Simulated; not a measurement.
Species: the titanium ion Ti2+. Configuration: [Ar] 3d2.

Method: scalar-relativistic Kohn-Sham, exchange-only r2SCAN, spin-polarised, spherical densities, finite nucleus; open shells are filled with parallel spins first; meta-GGA in the generalised Kohn-Sham scheme; Fermi nuclear charge, rms radius 3.5921 fm; computed with a radial shooting solver on a logarithmic mesh with Libxc functionals.

Energy parts (eV):
part                  energy
total             -23189.054
kinetic            23406.029
electron-nucleus  -54853.716
Hartree             9373.461
exchange           -1114.829

Orbitals (lengths in bohr, moments of r in powers of bohr; r(max) is where P^2 peaks):
| orbital | occ. | eigenvalue (eV) | r(max) | <r^4> | <r^2> |
|---|---|---|---|---|---|
| 1s up | 1 | -4904.962 | 0.04556 | 0.0001096 | 0.006517 |
| 1s down | 1 | -4904.996 | 0.04556 | 0.0001096 | 0.006517 |
| 2s up | 1 | -559.9922 | 0.2685 | 0.02728 | 0.1242 |
| 2s down | 1 | -559.1804 | 0.2684 | 0.02711 | 0.1239 |
| 2p up | 3 | -464.4252 | 0.2197 | 0.02219 | 0.1036 |
| 2p down | 3 | -463.8027 | 0.2196 | 0.02200 | 0.1032 |
| 3s up | 1 | -81.2950 | 0.8704 | 2.206 | 1.171 |
| 3s down | 1 | -78.5211 | 0.8703 | 2.220 | 1.173 |
| 3p up | 3 | -56.1812 | 0.9043 | 3.298 | 1.382 |
| 3p down | 3 | -53.3753 | 0.9046 | 3.300 | 1.381 |
| 3d up | 2 | -19.2056 | 0.9795 | 15.88 | 2.616 |
| 3d down | 0 | -16.1529 | 0.9789 | 17.49 | 2.658 |
| 4s up | 0 | -15.9908 | 2.633 | 151.2 | 10.01 |
| 4p up | 0 | -11.5635 | 3.114 | 310.3 | 14.26 |

The highest occupied level is 3d up at -19.206 eV. For comparison, the ionisation energy in NIST's Atomic Spectra Database is 27.492 eV (measured). In exact Kohn-Sham theory the highest level is minus the ionisation energy, but local and semilocal functionals leave it too shallow, through self-interaction and a potential that decays too fast; potentials with the right tail come closer. Summed over all electrons, <r^2> = 16.75 bohr^2, which gives a Langevin (diamagnetic) susceptibility term of -13.3 x 10^-6 cm^3/mol. Spin moment in Bohr magnetons: 2.

Timing: the calculation behind this took 0.13 s (wall time) on one thread (processor not recorded).
